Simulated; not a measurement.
Species: the fluorine ion F+. Configuration: [He] 2s1.5 2p4 3p0.5 (fractional occupations, a model configuration).

All-electron calculation, Dirac Kohn-Sham, exchange-only PBE, spin-unpolarised, spherical densities, finite nucleus; open shells fill j = l - 1/2 first; Fermi nuclear charge, rms radius 2.8976 fm. Program: a radial shooting solver on a logarithmic mesh with Libxc functionals.

Energy parts (eV):
total: -2665.684
kinetic: 2670.840
electron-nucleus: -6223.273
Hartree: 1136.705
exchange: -249.956

Orbitals (lengths in bohr, moments of r in powers of bohr):
orbital	occ.	eigenvalue (eV)	<r^2>	<1/r>
1s1/2	2	-691.9176	0.04194	8.635
2s1/2	1.5	-52.4500	1.072	1.545
2p1/2	2	-33.5215	1.143	1.418
2p3/2	2	-33.4416	1.147	1.415
3s1/2	0	-8.4323	14.00	0.3882
3p1/2	0.5	-5.6458	21.44	0.3128
3p3/2	0	-5.6405	21.48	0.3125
3d3/2	0	-2.9007	45.42	0.1918
3d5/2	0	-2.9006	45.42	0.1918

The highest occupied level is 3p1/2 at -5.646 eV. The configuration is held as typed, so some empty levels lie below it. Summed over all electrons, <r^2> = 16.99 bohr^2, which gives a Langevin (diamagnetic) susceptibility term of -13.5 x 10^-6 cm^3/mol. The density falls to 0.001 e/bohr^3 at r = 3.37 bohr. The electron density at the nucleus is 462.1 e/bohr^3.

Run time: the run behind this needed 0.06 s of wall time on one thread (processor not recorded).
